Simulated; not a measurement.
Results of a calculation; reference values are marked as such.
Species: Mt I. Configuration: [Rn] 5f14 6d7 7s2 (a chosen configuration; the ground configuration is not known). Level of theory: scalar-relativistic Kohn-Sham, PW91, spin-polarised, spherical densities, finite nucleus; open shells are filled with parallel spins first (spin-orbit coupling, left out, can overturn this in heavy ions); Fermi nuclear charge, rms radius 6.02 fm (estimated from 0.836 A^(1/3) + 0.57 fm) (a radial shooting solver on a logarithmic mesh with Libxc functionals).

Normalised radial functions P(r) = r R(r), r in bohr:

r          6p down  6d down
0.000542    0.0020   0.0000
0.000631    0.0026   0.0000
0.0007405   0.0033   0.0000
0.000862    0.0041   0.0000
0.001012    0.0053   0.0000
0.001187    0.0067   0.0000
0.001382    0.0085   0.0000
0.001622    0.0108   0.0001
0.001888    0.0136   0.0001
0.002216    0.0172   0.0002
0.002579    0.0216   0.0002
0.003027    0.0272   0.0004
0.003552    0.0343   0.0006
0.004135    0.0425   0.0008
0.004853    0.0531   0.0012
0.005649    0.0652   0.0018
0.00663     0.0802   0.0027
0.00778     0.0978   0.0040
0.009057    0.1168   0.0059
0.01063     0.1388   0.0086
0.01237     0.1608   0.0124
0.01452     0.1836   0.0179
0.01704     0.2037   0.0256
0.01984     0.2170   0.0355
0.02328     0.2208   0.0492
0.0271      0.2101   0.0658
0.0318      0.1789   0.0871
0.03702     0.1269   0.1106
0.04345     0.0482   0.1370
0.05099    -0.0502   0.1619
0.05936    -0.1504   0.1793
0.06965    -0.2428   0.1845
0.08109    -0.2937   0.1698
0.09516    -0.2828   0.1274
0.1117     -0.1896   0.0553
0.13       -0.0313  -0.0351
0.1526      0.1714  -0.1369
0.1776      0.3377  -0.2160
0.2084      0.4102  -0.2507
0.2426      0.3319  -0.2157
0.2847      0.0960  -0.1024
0.3341     -0.2232   0.0663
0.389      -0.4847   0.2320
0.4565     -0.5877   0.3513
0.5314     -0.4556   0.3651
0.6236     -0.1008   0.2558
0.7318      0.3589   0.0418
0.852       0.7550  -0.2100
0.9998      1.0155  -0.4652
1.164       1.0727  -0.6516
1.366       0.9592  -0.7613
1.603       0.7414  -0.7805
1.866       0.5128  -0.7312
2.19        0.3062  -0.6339
2.549       0.1657  -0.5209
2.992       0.0753  -0.3991
3.483       0.0307  -0.2924
4.087       0.0100  -0.1976
4.796       0.0026  -0.1251
5.583       0.0006  -0.0765
6.552       0.0001  -0.0422
7.628       0.0000  -0.0211
8.951       0.0000  -0.0088

6p down: eigenvalue -49.927 eV, 4 radial nodes at r = 0.0471, 0.133, 0.299, 0.647 bohr, <r> = 1.26 bohr, 90 % of the charge inside 1.80 bohr. 6d down: eigenvalue -5.065 eV, 3 radial nodes at r = 0.123, 0.315, 0.751 bohr, <r> = 2.02 bohr, 90 % of the charge inside 3.16 bohr.

The calculation behind this needed 0.5 s (wall time) on one thread (processor not recorded).
